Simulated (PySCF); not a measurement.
An unknown shows these calculated signals:

¹H NMR (400 MHz, computed): δ 6.25 (m, 1H), 6.10 (m, 1H), 5.78 (m, 1H), 5.58 (m, 1H), 5.36 (m, 1H), 4.93 (m, 1H), 4.85 (m, 1H), 4.46 (m, 1H), 2.34 (m, 1H).

¹³C{¹H} NMR (computed): δ 145.6 (C), 142.9 (CH), 125.5 (CH2), 116.7 (CH2), 57.1 (CH), 34.6 (CH).

Theoretical values (PySCF 2.14): geometry: GFN2-xTB, GIAO PBE0/pcSseg-1 shieldings. No relativistic terms, gas phase, a single conformation.

Referencing at the same level of theory: TMS for ¹H, ¹³C.

Q: Which of these does the molecule contain: a vinyl group CH=CH2, a C≡C triple bond, a Si–H bond, an amide, a non-aromatic C=C double bond, a methoxy group?

A: 
- A vinyl group CH=CH2: yes (δC 125.5, 142.9; δH 5.58 (m), 5.78 (m), 5.36 (m)).
- A C≡C triple bond: no.
- A Si–H bond: yes (δH 4.93 (m), 4.85 (m)).
- An amide: no.
- A non-aromatic C=C double bond: yes.
- A methoxy group: no.

The data belong to SMILES [C@@H]1(C=C)C(=C)[C@@H]1O[SiH2]F, C6H9FOSi; they needn't prove each group on their own.

Carbon signals by region: 4 in the sp2 and nitrile region (100–160 ppm), 1 at 50–100 ppm, 1 below 50 ppm.

Splittings by ¹⁹F in the carbon and heteronuclear signals aren't shown, as no couplings were computed. Shifts are as computed. Against solution values, carbons near 30 ppm lie about +3 ppm off and those near 130 ppm about +5 ppm. Of 1211 compounds with measured shifts, 218 miss one by over three times the rms of a fit or turn the order of signals round; such compounds aren't used in these exercises. No couplings were computed; multiplicities are counted from neighbouring protons, with m where these are inequivalent, close in shift, in a saturated or five-membered ring or joined by F or P, and br s for small geminal =CH2 splittings.

The PBE0/pcSseg-1 NMR shielding run behind this (18 atoms in its input) needed 81 s of wall time on one thread of Arm Neoverse N1, with a peak memory of 0.93 GiB. The host was shared with other jobs.
